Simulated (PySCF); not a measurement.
# Electron correlation in Ti⁻ (titanium, charge -1)

[Ar] 3d3 4s2, high-spin 4F determinant. Computed with PySCF 2.14 in aug-cc-pwCVTZ-DK, with scalar relativity by spin-free X2C-1e. Frozen: [Ne]; 13 electrons correlated.

| level | correlation energy (mhartree) |
| --- | --- |
| CCSD | -429.23 |
| (T) | -19.50 |
| CCSD(T) | -448.73 |

Diagnostics: T1 = 0.10, D1 = 0.5001, largest double amplitude 0.097.

T1 exceeds 0.03, a sign that the reference determinant is poor.

Cost of the coupled-cluster step: 450 s of wall time on 1 thread of Neoverse-N1 (shared host), for 13 correlated electrons.
